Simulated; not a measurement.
Molecular dynamics of C$_{2}$H$_{2}$F$_{3}$NO

Input file:

```yaml
crystal:
  periodic: [false, false, false]
  atoms:
    - { symbol: H, position_ang: [-1.177653, -1.617438, 0.074608] }
    - { symbol: O, position_ang: [-0.806429, -0.956384, 1.151371] }
    - { symbol: C, position_ang: [-0.286301, -0.356067, 0.160336] }
    - { symbol: C, position_ang: [0.600193, 0.865635, 0.324366] }
    - { symbol: F, position_ang: [0.867542, 1.40601, -0.865047] }
    - { symbol: F, position_ang: [1.747979, 0.520344, 0.893237] }
    - { symbol: F, position_ang: [0.006364, 1.778237, 1.076671] }
    - { symbol: "N", position_ang: [-0.612057, -0.958212, -0.938603] }
    - { symbol: H, position_ang: [-0.339739, -0.682127, -1.876737] }
basis:
  gaussian: { orbitals: def2-SVP }
hamiltonian:
  xc: pbe0
md:
  timestep: 0.5
  n_steps: 200
  ensemble: nve
  temperature: 300.0
  initial_velocities: maxwell_boltzmann
  seed: 5313
```

Command:

```bash
$ dft run input.yaml --threads 2 --pin off --max-ram 3072MiB --backend cpu --events-out ev --progress --plain --runs-dir out
```

It starts at the highest image of a converged band, a first-order saddle point between two minima.

Output, in part (one step line in 3, the closing report, with atoms numbered from 0):

```
md step     0: t =     0.00 fs  T =   300.0 K  F+E_penalty+E_count = -13768.30004420 eV  E_kin = 0.271446 eV  conserved = -13768.02859821 eV  (28 SCF iters)
md step     3: t =     1.50 fs  T =   301.8 K  F+E_penalty+E_count = -13768.30149994 eV  E_kin = 0.273055 eV  conserved = -13768.02844473 eV  (33 SCF iters)
md step     6: t =     3.00 fs  T =   332.8 K  F+E_penalty+E_count = -13768.32905259 eV  E_kin = 0.301104 eV  conserved = -13768.02794811 eV  (33 SCF iters)
md step     9: t =     4.50 fs  T =   474.6 K  F+E_penalty+E_count = -13768.45655765 eV  E_kin = 0.429439 eV  conserved = -13768.02711905 eV  (32 SCF iters)
md step    12: t =     6.00 fs  T =   853.1 K  F+E_penalty+E_count = -13768.79937926 eV  E_kin = 0.771930 eV  conserved = -13768.02744949 eV  (32 SCF iters)
md step    15: t =     7.50 fs  T =  1412.5 K  F+E_penalty+E_count = -13769.31006448 eV  E_kin = 1.278024 eV  conserved = -13768.03204031 eV  (32 SCF iters)
md step    18: t =     9.00 fs  T =  1774.9 K  F+E_penalty+E_count = -13769.63554138 eV  E_kin = 1.605928 eV  conserved = -13768.02961384 eV  (32 SCF iters)
md step    21: t =    10.50 fs  T =  1968.6 K  F+E_penalty+E_count = -13769.81703299 eV  E_kin = 1.781230 eV  conserved = -13768.03580289 eV  (32 SCF iters)
md step    24: t =    12.00 fs  T =  1578.4 K  F+E_penalty+E_count = -13769.45860289 eV  E_kin = 1.428191 eV  conserved = -13768.03041203 eV  (32 SCF iters)
md step    27: t =    13.50 fs  T =  1169.2 K  F+E_penalty+E_count = -13769.08468486 eV  E_kin = 1.057905 eV  conserved = -13768.02677986 eV  (32 SCF iters)
md step    30: t =    15.00 fs  T =  1297.9 K  F+E_penalty+E_count = -13769.20215490 eV  E_kin = 1.174346 eV  conserved = -13768.02780921 eV  (32 SCF iters)
md step    33: t =    16.50 fs  T =  1767.2 K  F+E_penalty+E_count = -13769.63479063 eV  E_kin = 1.598959 eV  conserved = -13768.03583206 eV  (32 SCF iters)
md step    36: t =    18.00 fs  T =  1643.1 K  F+E_penalty+E_count = -13769.51813045 eV  E_kin = 1.486717 eV  conserved = -13768.03141316 eV  (32 SCF iters)
md step    39: t =    19.50 fs  T =  1742.6 K  F+E_penalty+E_count = -13769.61008322 eV  E_kin = 1.576711 eV  conserved = -13768.03337204 eV  (32 SCF iters)
md step    42: t =    21.00 fs  T =  1862.5 K  F+E_penalty+E_count = -13769.72195578 eV  E_kin = 1.685194 eV  conserved = -13768.03676199 eV  (32 SCF iters)
md step    45: t =    22.50 fs  T =  1217.7 K  F+E_penalty+E_count = -13769.12959310 eV  E_kin = 1.101779 eV  conserved = -13768.02781435 eV  (33 SCF iters)
md step    48: t =    24.00 fs  T =   888.1 K  F+E_penalty+E_count = -13768.83004050 eV  E_kin = 0.803567 eV  conserved = -13768.02647365 eV  (33 SCF iters)
md step    51: t =    25.50 fs  T =  1091.6 K  F+E_penalty+E_count = -13769.02015518 eV  E_kin = 0.987681 eV  conserved = -13768.03247424 eV  (33 SCF iters)
md step    54: t =    27.00 fs  T =   997.5 K  F+E_penalty+E_count = -13768.93914664 eV  E_kin = 0.902525 eV  conserved = -13768.03662170 eV  (33 SCF iters)
md step    57: t =    28.50 fs  T =   773.7 K  F+E_penalty+E_count = -13768.72499687 eV  E_kin = 0.700090 eV  conserved = -13768.02490729 eV  (33 SCF iters)
md step    60: t =    30.00 fs  T =  1228.7 K  F+E_penalty+E_count = -13769.15055349 eV  E_kin = 1.111720 eV  conserved = -13768.03883352 eV  (31 SCF iters)
md step    63: t =    31.50 fs  T =   879.2 K  F+E_penalty+E_count = -13768.82461892 eV  E_kin = 0.795502 eV  conserved = -13768.02911646 eV  (31 SCF iters)
md step    66: t =    33.00 fs  T =   633.3 K  F+E_penalty+E_count = -13768.59947562 eV  E_kin = 0.573020 eV  conserved = -13768.02645537 eV  (32 SCF iters)
md step    69: t =    34.50 fs  T =   949.7 K  F+E_penalty+E_count = -13768.88841067 eV  E_kin = 0.859329 eV  conserved = -13768.02908121 eV  (31 SCF iters)
md step    72: t =    36.00 fs  T =  1380.4 K  F+E_penalty+E_count = -13769.28769871 eV  E_kin = 1.249039 eV  conserved = -13768.03866020 eV  (31 SCF iters)
md step    75: t =    37.50 fs  T =  1203.0 K  F+E_penalty+E_count = -13769.11096294 eV  E_kin = 1.088461 eV  conserved = -13768.02250198 eV  (31 SCF iters)
md step    78: t =    39.00 fs  T =  1833.4 K  F+E_penalty+E_count = -13769.69962436 eV  E_kin = 1.658930 eV  conserved = -13768.04069410 eV  (31 SCF iters)
md step    81: t =    40.50 fs  T =  1798.2 K  F+E_penalty+E_count = -13769.66129484 eV  E_kin = 1.627058 eV  conserved = -13768.03423696 eV  (31 SCF iters)
md step    84: t =    42.00 fs  T =  1222.5 K  F+E_penalty+E_count = -13769.13376621 eV  E_kin = 1.106181 eV  conserved = -13768.02758552 eV  (33 SCF iters)
md step    87: t =    43.50 fs  T =  1088.2 K  F+E_penalty+E_count = -13769.01189175 eV  E_kin = 0.984588 eV  conserved = -13768.02730356 eV  (31 SCF iters)
md step    90: t =    45.00 fs  T =  1399.4 K  F+E_penalty+E_count = -13769.30208002 eV  E_kin = 1.266245 eV  conserved = -13768.03583551 eV  (31 SCF iters)
md step    93: t =    46.50 fs  T =  1193.1 K  F+E_penalty+E_count = -13769.10991194 eV  E_kin = 1.079572 eV  conserved = -13768.03034001 eV  (31 SCF iters)
md step    96: t =    48.00 fs  T =  1284.1 K  F+E_penalty+E_count = -13769.19432124 eV  E_kin = 1.161837 eV  conserved = -13768.03248374 eV  (31 SCF iters)
md step    99: t =    49.50 fs  T =  1513.6 K  F+E_penalty+E_count = -13769.40579498 eV  E_kin = 1.369543 eV  conserved = -13768.03625167 eV  (31 SCF iters)
md step   102: t =    51.00 fs  T =  1089.7 K  F+E_penalty+E_count = -13769.01492534 eV  E_kin = 0.985971 eV  conserved = -13768.02895409 eV  (31 SCF iters)
md step   105: t =    52.50 fs  T =   926.3 K  F+E_penalty+E_count = -13768.86492352 eV  E_kin = 0.838115 eV  conserved = -13768.02680848 eV  (32 SCF iters)
md step   108: t =    54.00 fs  T =  1328.8 K  F+E_penalty+E_count = -13769.23531497 eV  E_kin = 1.202346 eV  conserved = -13768.03296874 eV  (32 SCF iters)
md step   111: t =    55.50 fs  T =  1427.7 K  F+E_penalty+E_count = -13769.33058306 eV  E_kin = 1.291793 eV  conserved = -13768.03878998 eV  (32 SCF iters)
md step   114: t =    57.00 fs  T =  1070.4 K  F+E_penalty+E_count = -13768.99266230 eV  E_kin = 0.968493 eV  conserved = -13768.02416904 eV  (33 SCF iters)
md step   117: t =    58.50 fs  T =  1482.4 K  F+E_penalty+E_count = -13769.37954426 eV  E_kin = 1.341292 eV  conserved = -13768.03825189 eV  (32 SCF iters)
md step   120: t =    60.00 fs  T =  1286.8 K  F+E_penalty+E_count = -13769.19575955 eV  E_kin = 1.164280 eV  conserved = -13768.03147954 eV  (33 SCF iters)
md step   123: t =    61.50 fs  T =   961.1 K  F+E_penalty+E_count = -13768.89590327 eV  E_kin = 0.869623 eV  conserved = -13768.02628004 eV  (33 SCF iters)
md step   126: t =    63.00 fs  T =  1226.1 K  F+E_penalty+E_count = -13769.13868937 eV  E_kin = 1.109413 eV  conserved = -13768.02927666 eV  (33 SCF iters)
md step   129: t =    64.50 fs  T =  1615.0 K  F+E_penalty+E_count = -13769.50018622 eV  E_kin = 1.461268 eV  conserved = -13768.03891835 eV  (33 SCF iters)
md step   132: t =    66.00 fs  T =  1299.8 K  F+E_penalty+E_count = -13769.20076426 eV  E_kin = 1.176051 eV  conserved = -13768.02471314 eV  (33 SCF iters)
md step   135: t =    67.50 fs  T =  1622.3 K  F+E_penalty+E_count = -13769.50329182 eV  E_kin = 1.467930 eV  conserved = -13768.03536211 eV  (32 SCF iters)
md step   138: t =    69.00 fs  T =  1755.0 K  F+E_penalty+E_count = -13769.62204184 eV  E_kin = 1.587944 eV  conserved = -13768.03409805 eV  (32 SCF iters)
md step   141: t =    70.50 fs  T =  1446.6 K  F+E_penalty+E_count = -13769.33703395 eV  E_kin = 1.308880 eV  conserved = -13768.02815394 eV  (32 SCF iters)
md step   144: t =    72.00 fs  T =  1458.2 K  F+E_penalty+E_count = -13769.34786801 eV  E_kin = 1.319413 eV  conserved = -13768.02845490 eV  (32 SCF iters)
md step   147: t =    73.50 fs  T =  1732.0 K  F+E_penalty+E_count = -13769.60321671 eV  E_kin = 1.567170 eV  conserved = -13768.03604659 eV  (31 SCF iters)
md step   150: t =    75.00 fs  T =  1337.4 K  F+E_penalty+E_count = -13769.24392113 eV  E_kin = 1.210063 eV  conserved = -13768.03385852 eV  (32 SCF iters)
md step   153: t =    76.50 fs  T =   871.5 K  F+E_penalty+E_count = -13768.81435355 eV  E_kin = 0.788576 eV  conserved = -13768.02577730 eV  (32 SCF iters)
md step   156: t =    78.00 fs  T =  1103.6 K  F+E_penalty+E_count = -13769.03438233 eV  E_kin = 0.998577 eV  conserved = -13768.03580550 eV  (33 SCF iters)
md step   159: t =    79.50 fs  T =   925.5 K  F+E_penalty+E_count = -13768.86652951 eV  E_kin = 0.837400 eV  conserved = -13768.02912934 eV  (32 SCF iters)
md step   162: t =    81.00 fs  T =   922.5 K  F+E_penalty+E_count = -13768.86238818 eV  E_kin = 0.834655 eV  conserved = -13768.02773361 eV  (33 SCF iters)
md step   165: t =    82.50 fs  T =  1296.1 K  F+E_penalty+E_count = -13769.20631949 eV  E_kin = 1.172770 eV  conserved = -13768.03354924 eV  (33 SCF iters)
md step   168: t =    84.00 fs  T =  1282.5 K  F+E_penalty+E_count = -13769.19563777 eV  E_kin = 1.160395 eV  conserved = -13768.03524325 eV  (32 SCF iters)
md step   171: t =    85.50 fs  T =   986.5 K  F+E_penalty+E_count = -13768.91774483 eV  E_kin = 0.892628 eV  conserved = -13768.02511653 eV  (32 SCF iters)
md step   174: t =    87.00 fs  T =  1317.5 K  F+E_penalty+E_count = -13769.22850029 eV  E_kin = 1.192081 eV  conserved = -13768.03641924 eV  (32 SCF iters)
md step   177: t =    88.50 fs  T =  1178.6 K  F+E_penalty+E_count = -13769.09778340 eV  E_kin = 1.066461 eV  conserved = -13768.03132206 eV  (33 SCF iters)
md step   180: t =    90.00 fs  T =   933.1 K  F+E_penalty+E_count = -13768.87113014 eV  E_kin = 0.844308 eV  conserved = -13768.02682211 eV  (34 SCF iters)
md step   183: t =    91.50 fs  T =  1190.9 K  F+E_penalty+E_count = -13769.10740234 eV  E_kin = 1.077559 eV  conserved = -13768.02984310 eV  (34 SCF iters)
md step   186: t =    93.00 fs  T =  1507.7 K  F+E_penalty+E_count = -13769.40105961 eV  E_kin = 1.364220 eV  conserved = -13768.03683969 eV  (34 SCF iters)
md step   189: t =    94.50 fs  T =  1289.5 K  F+E_penalty+E_count = -13769.19310279 eV  E_kin = 1.166801 eV  conserved = -13768.02630130 eV  (33 SCF iters)
md step   192: t =    96.00 fs  T =  1561.5 K  F+E_penalty+E_count = -13769.44723215 eV  E_kin = 1.412919 eV  conserved = -13768.03431282 eV  (33 SCF iters)
md step   195: t =    97.50 fs  T =  1606.6 K  F+E_penalty+E_count = -13769.48792363 eV  E_kin = 1.453649 eV  conserved = -13768.03427488 eV  (32 SCF iters)
md step   198: t =    99.00 fs  T =  1197.6 K  F+E_penalty+E_count = -13769.11116988 eV  E_kin = 1.083593 eV  conserved = -13768.02757692 eV  (32 SCF iters)
md step   200: t =   100.00 fs  T =  1120.7 K  F+E_penalty+E_count = -13769.04166186 eV  E_kin = 1.014071 eV  conserved = -13768.02759106 eV  (30 SCF iters)
Total energy: -13769.04167798 eV, -506.0029486740 hartree
Atom 0 at    -1.298386    -1.784091    -0.818443 Å, force     2.343124     2.265402    -0.214970 eV/Å
Atom 1 at    -0.923602    -0.800477     1.238013 Å, force     0.347988     0.543939     0.397417 eV/Å
Atom 2 at    -0.359456    -0.425442     0.240252 Å, force     2.231281     2.441402     1.757940 eV/Å
Atom 3 at     0.660481     0.886102     0.258432 Å, force    -1.363705    -3.188026     0.846259 eV/Å
Atom 4 at     0.855705     1.509353    -0.929893 Å, force    -0.038475    -0.557500     1.515043 eV/Å
Atom 5 at     1.825463     0.549926     0.853046 Å, force    -0.363327     0.539397    -1.170582 eV/Å
Atom 6 at    -0.018902     1.582344     1.122127 Å, force     0.162405     2.473117     0.220031 eV/Å
Atom 7 at    -0.521605    -0.980016    -0.898454 Å, force    -3.141321    -5.303778    -6.823048 eV/Å
Atom 8 at    -0.223910    -0.917470    -1.960437 Å, force    -0.177969     0.786047     3.471910 eV/Å
Dipole moment:    -0.045981    -0.249895    -0.890051 e Å
```

The run went to its last step. The conserved energy stayed within 1.4 meV per atom of its start (net change 0.11 meV per atom), so the integration is sound. The kinetic energy rose, since the run started high on the potential surface and went downhill. A run of 0.1 ps of so small a system gives no equilibrium averages. The orbitals stay closed-shell, which can raise the energy where a bond breaks towards radicals; this wasn't checked here.

Between its relaxed ends the band would form H1–N8 and break H1–O2. These pairs go: H1–N8 1.33 → 1.12 Å, H1–O2 1.32 → 2.31 Å. In the last frame they stand as after the step (other bonds may differ from the relaxed reactants and products). It ends as one piece, C2H2F3NO. Pairs count as bonded within 1.25 times the sum of covalent radii (0.12 Å more for H–H).

Last frame:

```xyz
9
Properties=species:S:1:pos:R:3
H -1.298 -1.784 -0.818
O -0.924 -0.800 1.238
C -0.359 -0.425 0.240
C 0.660 0.886 0.258
F 0.856 1.509 -0.930
F 1.825 0.550 0.853
F -0.019 1.582 1.122
N -0.522 -0.980 -0.898
H -0.224 -0.917 -1.960
```

The run took 10 min on 2 threads of Intel(R) Xeon(R) Platinum 8259CL CPU @ 2.50GHz (Skylake/Cascade Lake), on a shared host, peak memory 0.27 GiB.
